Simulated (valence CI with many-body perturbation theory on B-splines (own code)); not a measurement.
Results of a calculation; reference values are marked as such.
Level structure of Es⁶⁶⁺

Method: valence CI with perturbative core correlation (CI+MBPT): five valence electrons over a frozen Dirac-Fock core [Ar] 3d10, radial functions for each j: 11 s, 11 p, 10 d, 8 f, 5 g, 2 h, with the one-electron correlation potential Σ1, the two-electron term Σ2, the three-electron term Σ3, Breit, model QED; selected CI, second order for the rest, scaled by the run's own slope (own B-spline code, finite nucleus).

No measured spectrum was set against this ion. As an estimate, large intervals hold to a few tenths of a per cent, small ones and those within an open d or f shell to about a per cent. Among the levels kept, up to 2100 cm⁻¹ of a level comes from second order outside the variational space, and about a tenth of that is noise between levels of different J, which matters for small intervals.

Levels 91 to 135 of 169, with energies above the lowest level, (4s^2 4p1/2^2 4p3/2) J=3/2. "Leading %" is the weight of the configuration and term that name the level; weights of strongly mixed levels are sums over their largest components and can fall short. In the jj column 3d3/2^4 stands for four electrons in 3d with j = 3/2.

| No. | Configuration | Term | J | E (eV) | Leading % | g | Second component | Leading jj |
| --- | --- | --- | --- | --- | --- | --- | --- | --- |
| 91 | 4s 4p2 4d2 | 2G | 7/2 | 1231.9 | 17 | 0.952 | 17 % 4s 4p2 4d2 4H | 4s 4p1/2^2 4d3/2 4d5/2 (80 %) |
| 92 | 4s 4p2 4d2 | 2F | 5/2 | 1235.1 | 25 | 1.069 | 13 % 4s 4p2 4d2 4G | 4s 4p1/2^2 4d3/2 4d5/2 (92 %) |
| 93 | 4s 4p2 4d2 | 2P | 3/2 | 1237.4 | 12 | 1.052 | 7 % 4s 4p2 4d2 4F | 4s 4p1/2^2 4d3/2 4d5/2 (76 %) |
| 94 | 4s 4p3 4f | 4F | 7/2 | 1244.2 | 25 | 1.135 | 13 % 4s 4p3 4f 6F | 4s 4p1/2^2 4p3/2 4f5/2 (85 %) |
| 95 | 4s 4p2 4d2 | 2P | 1/2 | 1244.5 | 34 | 1.253 | 21 % 4s 4p2 4d2 4D | 4s 4p1/2^2 4d3/2 4d5/2 (97 %) |
| 96 | 4s 4p3 4f | 4F | 5/2 | 1244.8 | 27 | 1.043 | 18 % 4s 4p3 4f 6F | 4s 4p1/2^2 4p3/2 4f5/2 (88 %) |
| 97 | 4s 4p3 4f | 4D | 1/2 | 1248.2 | 58 | -0.038 | 26 % 4s 4p3 4f 6F | 4s 4p1/2^2 4p3/2 4f5/2 (98 %) |
| 98 | 4s 4p3 4f | 4D | 3/2 | 1248.5 | 28 | 0.982 | 20 % 4s 4p3 4f 6F | 4s 4p1/2^2 4p3/2 4f5/2 (78 %) |
| 99 | 4s 4p3 4f | 4G | 9/2 | 1255.2 | 20 | 1.200 | 15 % 4s 4p3 4f 6F | 4s 4p1/2^2 4p3/2 4f5/2 (62 %) |
| 100 | 4s2 4p2 4d | 2F | 7/2 | 1258.4 | 50 | 1.240 | 39 % 4s2 4p2 4d 4D | 4s^2 4p3/2^2 4d5/2 (99 %) |
| 101 | 4s2 4p2 4d | 4F | 9/2 | 1259.8 | 64 | 1.245 | 34 % 4s2 4p2 4d 2G | 4s^2 4p3/2^2 4d5/2 (98 %) |
| 102 | 4s 4p3 4f | 2F | 5/2 | 1264.0 | 33 | 0.930 | 12 % 4s 4p3 4f 4G | 4s 4p1/2^2 4p3/2 4f5/2 (83 %) |
| 103 | 4s2 4p2 4d | 2P | 1/2 | 1267.5 | 60 | 1.135 | 24 % 4s2 4p2 4d 2S | 4s^2 4p3/2^2 4d5/2 (98 %) |
| 104 | 4s 4p3 4f | 4F | 3/2 | 1271.0 | 34 | 0.779 | 28 % 4s 4p3 4f 2D | 4s 4p1/2^2 4p3/2 4f5/2 (90 %) |
| 105 | 4s 4p3 4f | 2G | 7/2 | 1271.6 | 26 | 1.035 | 16 % 4s 4p3 4f 2F | 4s 4p1/2^2 4p3/2 4f5/2 (50 %) |
| 106 | 4s 4p3 4f | 4G | 11/2 | 1272.0 | 51 | 1.271 | 25 % 4s 4p3 4f 6F | 4s 4p1/2^2 4p3/2 4f7/2 (98 %) |
| 107 | 4s 4p3 4f | 4F | 9/2 | 1276.9 | 37 | 1.226 | 21 % 4s 4p3 4f 2G | 4s 4p1/2^2 4p3/2 4f7/2 (76 %) |
| 108 | 4s 4p3 4f | 4F | 7/2 | 1277.9 | 23 | 1.130 | 12 % 4s 4p3 4f 4D | 4s 4p1/2^2 4p3/2 4f7/2 (60 %) |
| 109 | 4s2 4p2 4d | 2D | 5/2 | 1279.8 | 73 | 1.201 | 17 % 4s2 4p2 4d 4D | 4s^2 4p3/2^2 4d5/2 (99 %) |
| 110 | 4s 4p3 4f | 2F | 5/2 | 1282.2 | 32 | 1.069 | 18 % 4s 4p3 4f 4F | 4s 4p1/2^2 4p3/2 4f7/2 (88 %) |
| 111 | 4s 4p3 4f | 2D | 3/2 | 1290.0 | 26 | 0.950 | 16 % 4s 4p3 4f 4F | 4s 4p1/2^2 4p3/2 4f7/2 (65 %) |
| 112 | 4p5 | 2P° | 3/2 | 1290.3 | 78 | 1.304 | 7 % 4s 4p3 4d 2P° | 4p1/2^2 4p3/2^3 (78 %) |
| 113 | 4s2 4p2 4d | 2P | 3/2 | 1291.2 | 31 | 1.091 | 18 % 4s2 4p2 4d 2D | 4s^2 4p3/2^2 4d5/2 (68 %) |
| 114 | 4s 4p3 4f | 2F | 7/2 | 1296.3 | 33 | 1.100 | 9 % 4s 4p3 4f 2G | 4s 4p1/2^2 4p3/2 4f7/2 (84 %) |
| 115 | 4s2 4p2 4d | 2D | 5/2 | 1296.6 | 51 | 1.191 | 21 % 4s2 4p2 4d 4P | 4s^2 4p3/2^2 4d5/2 (96 %) |
| 116 | 4s 4p3 4f | 2G | 9/2 | 1297.2 | 35 | 1.120 | 19 % 4s 4p3 4f 4F | 4s 4p1/2^2 4p3/2 4f7/2 (93 %) |
| 117 | 4s 4p3 4f | 2D | 5/2 | 1302.3 | 30 | 1.196 | 12 % 4s 4p3 4f 2F | 4s 4p1/2^2 4p3/2 4f7/2 (89 %) |
| 118 | 4s2 4p 4d 4f | 4I | 9/2 | 1308.0 | 59 | 0.808 | 30 % 4s2 4p 4d 4f 2H | 4s^2 4p1/2 4d3/2 4f5/2 (99 %) |
| 119 | 4s 4p3 4d | 6D° | 1/2 | 1317.6 | 47 | 2.182 | 20 % 4s 4p3 4d 4D° | 4s 4p1/2 4p3/2^2 4d3/2 (98 %) |
| 120 | 4s 4p3 4d | 6D° | 3/2 | 1317.9 | 35 | 1.297 | 23 % 4s 4p3 4d 4D° | 4s 4p1/2 4p3/2^2 4d3/2 (88 %) |
| 121 | 4s 4p3 4d | 4F° | 5/2 | 1320.1 | 37 | 1.218 | 26 % 4s 4p3 4d 6D° | 4s 4p1/2 4p3/2^2 4d3/2 (97 %) |
| 122 | 4s2 4p 4d 4f | 4G | 5/2 | 1320.9 | 42 | 0.785 | 35 % 4s2 4p 4d 4f 2F | 4s^2 4p1/2 4d3/2 4f5/2 (97 %) |
| 123 | 4s2 4p 4d 4f | 4H | 7/2 | 1324.5 | 49 | 0.798 | 33 % 4s2 4p 4d 4f 2G | 4s^2 4p1/2 4d3/2 4f5/2 (98 %) |
| 124 | 4s 4p2 4d2 | 4F | 9/2 | 1328.3 | 29 | 1.255 | 11 % 4s 4p2 4d2 6D | 4s 4p1/2^2 4d5/2^2 (87 %) |
| 125 | 4s2 4p 4d 4f | 2D | 3/2 | 1328.5 | 39 | 0.817 | 28 % 4s2 4p 4d 4f 4F | 4s^2 4p1/2 4d3/2 4f5/2 (97 %) |
| 126 | 4s 4p3 4d | 4G° | 7/2 | 1329.0 | 36 | 1.177 | 22 % 4s 4p3 4d 4F° | 4s 4p1/2 4p3/2^2 4d3/2 (97 %) |
| 127 | 4s 4p2 4d2 | 2D | 5/2 | 1335.0 | 22 | 1.325 | 11 % 4s 4p2 4d2 4P | 4s 4p1/2^2 4d5/2^2 (91 %) |
| 128 | 4s 4p3 4d | 2G° | 9/2 | 1339.7 | 45 | 1.152 | 40 % 4s 4p3 4d 4G° | 4s 4p1/2 4p3/2^2 4d3/2 (98 %) |
| 129 | 4s2 4p 4d 4f | 2P | 1/2 | 1342.7 | 41 | 0.944 | 24 % 4s2 4p 4d 4f 4D | 4s^2 4p1/2 4d3/2 4f5/2 (98 %) |
| 130 | 4s 4p3 4d | 4F° | 3/2 | 1344.1 | 55 | 0.690 | 21 % 4s 4p3 4d 2D° | 4s 4p1/2 4p3/2^2 4d3/2 (95 %) |
| 131 | 4s2 4p 4d 4f | 4H | 7/2 | 1344.5 | 18 | 0.960 | 15 % 4s2 4p 4d 4f 2G | 4s^2 4p1/2 4d3/2 4f5/2 (50 %) |
| 132 | 4s 4p2 4d2 | 2D | 3/2 | 1344.8 | 25 | 1.051 | 15 % 4s 4p2 4d2 4F | 4s 4p1/2^2 4d5/2^2 (94 %) |
| 133 | 4s2 4p 4d 4f | 4H | 7/2 | 1346.2 | 15 | 0.980 | 11 % 4s2 4p 4d 4f 2G | 4s 4p1/2^2 4d5/2^2 (50 %) |
| 134 | 4s2 4p 4d 4f | 2H | 9/2 | 1349.6 | 26 | 1.016 | 23 % 4s2 4p 4d 4f 4H | 4s^2 4p1/2 4d3/2 4f7/2 (97 %) |
| 135 | 4s 4p2 4d2 | 4P | 1/2 | 1351.2 | 41 | 1.955 | 20 % 4s 4p2 4d2 2S | 4s 4p1/2^2 4d5/2^2 (96 %) |

Where two levels of one J and parity lie close, their mixing, g and order are uncertain.

The calculation behind this took 7.2 min of wall time on one thread of Intel Xeon Platinum 8259CL (Skylake/Cascade Lake). The host was shared with other jobs.
